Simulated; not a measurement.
The same ligand exchange along the group B, Ga, In.

Gas-phase electronic energies from the program, PBE0-D4/def2-TZVP geometries. CBS: MP2 limit from def2 TZ/QZ plus the TZ coupled-cluster correction, frozen cores. This one scheme is used for every species. Functionals use def2-TZVPP. Elements past krypton have def2 core potentials. For Ga, In outer-core shells are correlated without core-valence functions, which leaves a few kJ/mol of doubt a bond. Scalar relativity is left out up to krypton. Each species was taken in one conformer, which may not be the lowest.

| reaction | CCSD(T)/CBS(def2) (kJ/mol) |
| --- | --- |
| `COB(S)S` + CH₃OH → `COB(S)OC` + H₂S | ? |
| `C[O][Ga]([SH])[SH]` + CH₃OH → `C[O][Ga]([SH])[O]C` + H₂S | 38 |
| `C[O][In]([SH])[SH]` + CH₃OH → `C[O][In]([SH])[O]C` + H₂S | 71 |

Fill in the missing values. (Best estimate.)

Computed: `COB(S)S` + CH₃OH → `COB(S)OC` + H₂S: -62.5 kJ/mol.

Largest T1 diagnostic: 0.016, for `C[O][In]([SH])[O]C`.

Wall-clock times of runs on species here: PBE0-D4/def2-TZVP vibrational analysis (4 runs), 2.9 s to 3.9 min each. They ran on 2 to 4 threads of AMD EPYC 7R13 or Arm Neoverse V1 (where recorded), plus one NVIDIA H100 GPU for one of the runs. Some shared hosts and GPUs; development build.
